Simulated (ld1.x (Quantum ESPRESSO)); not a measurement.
## Scattering properties, PAW potential for Zn (Z = 30)

Zn, PAW, made with ld1.x (Quantum ESPRESSO) 7.5 (PBE, fully relativistic). Core [Ne], reference 3s2 3p6 3d10 4s1.75 4p0.25. Waves: 3s (bound): rcut 0.95, rcutus 1.30 bohr; 4s (bound): rcut 0.95, rcutus 1.30 bohr; 3p (bound): rcut 1.00, rcutus 1.10 bohr; 4p (bound): rcut 1.00, rcutus 1.10 bohr; 3d (bound): rcut 1.30, rcutus 1.60 bohr; 3d channel at -0.45 Ry: rcut 1.30, rcutus 1.60 bohr. Local part: all-electron potential smoothed inside 1.25 bohr (lloc = -2). Core correction: a·sin(br)/r model core, default radius (ld1.x builds one for every PAW set, though the input has nlcc=.false.). Augmentation charge: BESSEL, radius 1.00 bohr.

Open shells are filled in proportion to 2j + 1 (rel_dist='average').

The phase is arctan(r·u′/u) with u = r·R(r), unwrapped; energies in Ry, scanned from -12 to 5 Ry. A pole is an energy at which the radial function vanishes at the test radius. The pseudo phase is shifted by a multiple of π to meet the all-electron one at the reference energy, and phase errors are pseudo minus all-electron; the curves can meet again beyond the range given. Levels narrower than the energy grid can be missing from the lists of poles.

Q: For each channel, where are the poles, and over which energies does the pseudopotential scatter like the atom?

A:

```csv
channel,radius (bohr),reference energy (Ry),"poles, all-electron","poles, pseudo",unbroken range about the reference energy with phases within 0.05 rad,phase error 1 Ry above the reference energy (rad)
s,1.74,-0.47,-9.47,-9.47,the whole range,-0.000
p1/2,1.74,-0.11,-6.20,-6.20,the whole range,+0.000
p3/2,1.74,-0.10,-5.97,-5.97,the whole range,+0.000
d3/2,1.74,-0.81,-0.37,-0.37,below 3.7,+0.000
d5/2,1.74,-0.78,-0.34,-0.34,below 3.7,+0.000
```

The ghost test of this file was not conclusive.

Phases in the s channel:

| E (Ry) | all-electron | pseudo |
| --- | --- | --- |
| -12.00 | 1.384 | 1.384 |
| -11.52 | 1.377 | 1.377 |
| -11.04 | 1.368 | 1.368 |
| -10.56 | 1.354 | 1.354 |
| -10.08 | 1.322 | 1.322 |
| -9.60 | -0.316 | -0.316 |
| -9.12 | -1.722 | -1.722 |
| -8.64 | -1.756 | -1.756 |
| -8.16 | -1.772 | -1.772 |
| -7.68 | -1.785 | -1.785 |
| -7.20 | -1.797 | -1.797 |
| -6.72 | -1.809 | -1.809 |
| -6.24 | -1.821 | -1.821 |
| -5.76 | -1.835 | -1.835 |
| -5.28 | -1.851 | -1.851 |
| -4.80 | -1.869 | -1.869 |
| -4.32 | -1.890 | -1.891 |
| -3.84 | -1.916 | -1.916 |
| -3.36 | -1.947 | -1.947 |
| -2.88 | -1.986 | -1.987 |
| -2.40 | -2.038 | -2.038 |
| -1.92 | -2.107 | -2.107 |
| -1.44 | -2.205 | -2.205 |
| -0.96 | -2.353 | -2.353 |
| -0.48 | -2.587 | -2.586 |
| 0.00 | -2.952 | -2.952 |
| 0.48 | -3.422 | -3.422 |
| 0.96 | -3.837 | -3.838 |
| 1.44 | -4.114 | -4.115 |
| 1.92 | -4.289 | -4.290 |
| 2.40 | -4.403 | -4.404 |
| 2.88 | -4.482 | -4.484 |
| 3.36 | -4.541 | -4.542 |
| 3.84 | -4.586 | -4.587 |
| 4.32 | -4.622 | -4.623 |
| 4.80 | -4.652 | -4.653 |

The run behind this took 2.2 s of wall time on one thread (processor not recorded).
